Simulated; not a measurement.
Task: Name a neutral molecule of B, C, O, Si and H with HOMO–LUMO gap (PBE/def2-TZVPP) between 2.35 and 2.65 eV and size of the dipole moment (PBE/def2-TZVPP) between 0.55 and 0.85 D (PBE0-D4/def2-TZVP geometry).

Result: `B[SiH](C)CO` (2.38 eV, 0.84 D). Other molecules can fit too; these were computed, each in one conformer that needn't be the lowest.

Wall times of runs on this molecule (14 atoms): PBE0-D4/def2-TZVPP single point, 2.5 s; PBE0-D4/def2-TZVP vibrational analysis, 2.5 min. They ran on 4 threads of AMD EPYC 9B14. The hosts were shared, and the program was a development build.
